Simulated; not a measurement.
Reaction (cleavage of the In–Si bond): `[SiH3][InH2]` + ethanol → `CC[O][InH2]` + SiH₄

Computed with an electronic-structure code on PBE0-D4/def2-TZVP structures; ΔE is electronic, products minus reactants. CCSD(T)/CBS is the MP2 limit (def2-TZVPP, def2-QZVPP) plus CCSD(T) − MP2 in def2-TZVPP, frozen cores. This one scheme is used for every species. DFT in def2-TZVPP. Elements past krypton have def2 core potentials. For In outer-core shells are correlated without core-valence functions, which leaves a few kJ/mol of doubt a bond. One conformer a species, not always the lowest.

| level | ΔE (kcal/mol) |
| --- | --- |
| LDA (SPW92) | 0.2 |
| BHLYP-D4 | -1.4 |
| ωB97M-V | -1.2 |
| r2SCAN0 | 0.4 |
| BHLYP | -0.7 |
| HF/def2-SVP | 0.1 |
| CCSD/def2-SVP | -2.4 |
| MP2/CBS(def2) | -4.0 |

Problem. What does CCSD(T)/CBS give? (Estimate.)

Solution. The program gave: -3.0 kcal/mol. The listed levels differ from it by 3.2, 1.6, 1.8, 3.4, 2.3, 3.1, 0.6, -1.0 kcal/mol.

Largest T1 diagnostic among the species: 0.016.

In def2-TZVPP, CCSD(T) changes the Hartree–Fock value by −1.3 kcal/mol (the triples alone add −0.8 kcal/mol) and MP2 changes it by −2.3 kcal/mol. Leaving LDA and LC-ωPBE aside and taking each functional with its dispersion term where it has one, the values, not all of them listed here, spread over 5.9 kcal/mol, from BLYP-D4 to HSE06-D4.

CCSD(T)/CBS has its own doubt, a few kJ/mol and more with outer-core shells, so smaller differences from it don't rank the levels.

Wall-clock times of runs on species here (5 to 11 atoms): BLYP-D4/def2-TZVPP single point (4 runs), 0.5 to 2.9 s each; PBE0-D4/def2-TZVP vibrational analysis (4 runs), 9 s to 5.3 min each. They ran on 2 threads (processor not recorded). The program was a development build.
